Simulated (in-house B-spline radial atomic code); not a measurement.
Successive ionisation energies of nobelium; each step leads to the configuration of the next row (after the last: [Rn] 5f5/2(6) 5f7/2(5)). Dirac energy differences include first-order Breit, QED and recoil terms. NIST's values go from ground level to ground level; the uncertainty of those that are theory runs from under 0.1 % in few-electron ions to several per cent in heavy many-electron ones. Computed with a B-spline radial code for spherical atoms: Dirac-Hartree-Fock, jj configuration that fills j = l - 1/2 first, finite nuclei.

A number in brackets counts the electrons of a j subshell.

| ion | configuration | ionisation energy (eV) | tabulated value (eV) | tabulated kind | computed minus tabulated (eV) | highest orbital | largest mean radius (bohr) |
| --- | --- | --- | --- | --- | --- | --- | --- |
| No | [Rn] 5f14 7s2 | 5.47 | 6.62621 | measured | -1.16 | 7s1/2 | 4.0298 |
| No+ | [Rn] 5f14 7s1 | ? | ? | tabulated theory | ? | ? | ? |
| No2+ | [Rn] 5f14 | ? | ? | semi-empirical | ? | ? | ? |
| No3+ | [Rn] 5f5/2(6) 5f7/2(7) | 40.52 | 41.5 | semi-empirical | -0.98 | 5f7/2 | 1.5767 |
| No4+ | [Rn] 5f5/2(6) 5f7/2(6) | 58.45 | 60 | tabulated theory | -1.55 | 5f7/2 | 1.5276 |

Fill in the row of No+.

ionisation energy (eV): 11.83; tabulated value (eV): 12.93; computed minus tabulated (eV): -1.10; highest orbital: 7s1/2; largest mean radius (bohr): 3.6073.

Fill in the row of No2+.

ionisation energy (eV): 23.88; tabulated value (eV): 25.8; computed minus tabulated (eV): -1.92; highest orbital: 5f7/2; largest mean radius (bohr): 1.6312.

Where is the largest jump?

From No to No+, by a factor of 2.16 (5.4674 to 11.83 eV); the highest orbital goes from 7s1/2 to 7s1/2.

How far is this level of theory from the measured and semi-empirical values?

Over those 3 rows the differences run from -1.92 to -0.976 eV (mean absolute value 1.4 eV). The calculation leaves out correlation and, in open shells, the multiplet splittings that an average leaves out.

Time and hardware: 6 timed runs behind this took 1.4 to 2.5 s of wall time each (median 2 s), on one thread (processor not recorded).
